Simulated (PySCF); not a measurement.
# Finite-field polarisability of K⁺ (potassium, charge +1)

[Ar], closed-shell 1S. Calculation: PySCF 2.14, in aug-cc-pwCVTZ-X2C with one added diffuse shell each of s, p, d, f type (10s9p7d4f, 100 functions); the spin-free X2C one-electron Hamiltonian (Gaussian nucleus). Frozen: [Ne]. Energy changes in a uniform field (μhartree):

```tsv
axis	F (au)	HF	MP2	CCSD	CCSD(T)
x	0.0061	-100.470	-102.393	-102.352	-102.679
x	0.0122	-401.944	-409.645	-409.479	-410.789
```

(1) Derive α along x at CCSD(T) from the two fields.

(2) And the mean polarisability at each level?

The same two fields give the second hyperpolarisability, to two digits from the fit; its basis error is larger: HF 92, MP2 100, CCSD 100, CCSD(T) 100 au.

## Answers

(1) With ΔE = −αF²/2 − γF⁴/24, α = −(16 ΔE(F) − ΔE(2F))/(6F²) = 5.519 bohr³.

(2) HF 5.400, MP2 5.503, CCSD 5.501, CCSD(T) 5.519 bohr³.
